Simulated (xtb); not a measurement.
xtb input (GFN-FF):

```bash
xtb mol.xyz --gfnff --opt tight --chrg 0 --uhf 6
```
mol.xyz:
```
2

Mn    -0.00000000    -0.00000000    -1.40628783
Br     0.00000000     0.00000000     1.00449130
```

Output:

```
           -------------------------------------------------
          |                Calculation Setup                |
           -------------------------------------------------

          ==================== Thresholds ====================
          CN  :   150.00000
          rep :   500.00000
          disp:  2500.00000
          HB1 :   250.00000
          HB2 :   450.00000

          Pauling EN used:
          Z :25  EN :  1.55
          Z :35  EN :  2.96
          electric field strengths (au): 0.000

           -------------------------------------------------
          |           Force Field Initialization            |
           -------------------------------------------------

          distances ...
          ----------------------------------------
          generating topology and atomic info file ...
          pair mat ...
          computing topology distances matrix with Floyd-Warshall algo ...
          making topology EEQ charges ...
          #fragments for EEQ constrain: 1
          ----------------------------------------
          generating topology and atomic info file ...
          pair mat ...
          computing topology distances matrix with Floyd-Warshall algo ...
          making topology EEQ charges ...
          #fragments for EEQ constrain: 1
          rings ...
          # BATM   0
          # H in HB   0

  atom   neighbors  erfCN metchar sp-hybrid imet pi  qest     coordinates
    1  Mn      1    0.95   0.10         2    2    0   0.252   -0.000000   -0.000000   -2.657499
    2  Br      1    0.95   0.00         0    0    0  -0.252    0.000000    0.000000    1.898213

          #atoms :   2
          #bonds :   1
          #angl  :   0
          #tors  :   0
          #nmol  :   1
          #optfrag :   1
           -------------------------------------------------
          |                   G F N - F F                   |
          |          A general generic force-field          |
          |                  Version 1.0.3                  |
           -------------------------------------------------
          Number of HB bonds (bound hydrogen)     0
          Number of HB bonds (unbound hydrogen)   0
          Number of XB bonds                      0

 E+G (total)                   0 d,  0 h,  0 min,  0.000 sec
 distance/D3 list               ...        0 min,  0.000 sec (  0.728%)
 non bonded repulsion           ...        0 min,  0.000 sec ( 12.102%)
 dCN                            ...        0 min,  0.000 sec (  2.715%)
[...]

........................................................................
.............................. CYCLE    6 ..............................
........................................................................
     iter. time                 ...        0 min,  0.000 sec
 * total energy  :    -0.1705500 Eh     change       -0.3824687E-06 Eh
   gradient norm :     0.0000008 Eh/α   predicted    -0.2555038E-06 ( -33.20%)
   displ. norm   :     0.0000028 α      lambda        0.1828202E-08
   maximum displ.:     0.0000028 α      in ANC's #1, #1, #1, ...

   *** GEOMETRY OPTIMIZATION CONVERGED AFTER 6 ITERATIONS ***

------------------------------------------------------------------------
 total energy gain   :        -0.0129404 Eh       -8.1202 kcal/mol
 total RMSD          :         0.2191074 a0        0.1159 Å
 total power (kW/mol):        -5.6625038 (step)********** (real)
------------------------------------------------------------------------

 ANCopt (total)                0 d,  0 h,  0 min,  0.001 sec
 optimizer setup                ...        0 min,  0.000 sec ( 10.445%)
 model hessian                  ...        0 min,  0.000 sec (  1.505%)
 ANC generation                 ...        0 min,  0.000 sec ( 12.850%)
 coordinate transformation      ...        0 min,  0.000 sec (  2.710%)
 single point calculation       ...        0 min,  0.000 sec ( 20.311%)
 optimization log               ...        0 min,  0.000 sec ( 14.610%)
 hessian update                 ...        0 min,  0.000 sec (  1.302%)
 rational function              ...        0 min,  0.000 sec ( 11.581%)

================
 final structure:
================
2
 xtb: 6.7.1 (edcfbbe)
Mn           0.00000000000000       -0.00000000000000       -1.29034116395691
Br           0.00000000000000        0.00000000000000        0.88854463395691
Note: The following floating-point exceptions are signalling: IEEE_DIVIDE_BY_ZERO IEEE_UNDERFLOW_FLAG IEEE_DENORMAL
normal termination of xtb

 Bond Distances (Angstroems)
 ---------------------------
Mn1-Br2=2.1789       Br2-Mn1=2.1789
 Br Mn Rav=2.1789 sigma=0.0000  Rmin=2.1789  Rmax=2.1789     1

 selected bond angles (degree)
 --------------------

 selected dihedral angles (degree)
 ---------------------------------

           -------------------------------------------------
          |                Final Singlepoint                |
           -------------------------------------------------
         :::::::::::::::::::::::::::::::::::::::::::::::::::::
         ::                     SUMMARY                     ::
         :::::::::::::::::::::::::::::::::::::::::::::::::::::
         :: total energy              -0.170549966024 Eh    ::
         :: gradient norm              0.000000849372 Eh/a0 ::
         ::.................................................::
         :: bond energy               -0.149394038073 Eh    ::
         :: angle energy               0.000000000000 Eh    ::
         :: torsion energy             0.000000000000 Eh    ::
         :: repulsion energy           0.002678907370 Eh    ::
         :: electrostat energy        -0.023275207122 Eh    ::
         :: dispersion energy         -0.000559628199 Eh    ::
         :: HB energy                  0.000000000000 Eh    ::
         :: XB energy                  0.000000000000 Eh    ::
         :: bonded atm energy          0.000000000000 Eh    ::
         :: external energy            0.000000000000 Eh    ::
         :: add. restraining           0.000000000000 Eh    ::
         :: total charge               0.000000000000 e     ::
         :::::::::::::::::::::::::::::::::::::::::::::::::::::

           -------------------------------------------------
          |                Property Printout                |
           -------------------------------------------------

molecular dipole:
                 x           y           z       tot (Debye)
 q only:        0.000      -0.000      -0.924       2.349
           -------------------------------------------------
          |                Geometry Summary                 |
           -------------------------------------------------

      molecular mass/u    :      134.8415717
   center of mass at/Å    :        0.0000000      -0.0000000       0.0008086
  moments of inertia/u·Å² :        0.0000000E+00   0.1545555E+03   0.1545555E+03
rotational constants/cm⁻¹ :             Infinity   0.1090717E+00   0.1090717E+00

 * 1 selected distances

     #   Z          #   Z                                           value/Å
     0   0          0   0                                         0.0000000 (max)

 * 0 distinct bonds (by element types)

   Z      Z             #   av. dist./Å        max./Å        min./Å

optimized geometry written to: xtbopt.xyz

           -------------------------------------------------
          | TOTAL ENERGY               -0.170549966024 Eh   |
          | GRADIENT NORM               0.000000849372 Eh/α |
           -------------------------------------------------
########################################################################
[WARNING] Runtime exception occurred
-1- gfnff_setup: Could not read topology file.
########################################################################

------------------------------------------------------------------------
------------------------------------------------------------------------
 total:
 SCF:
 ANC optimizer:
```
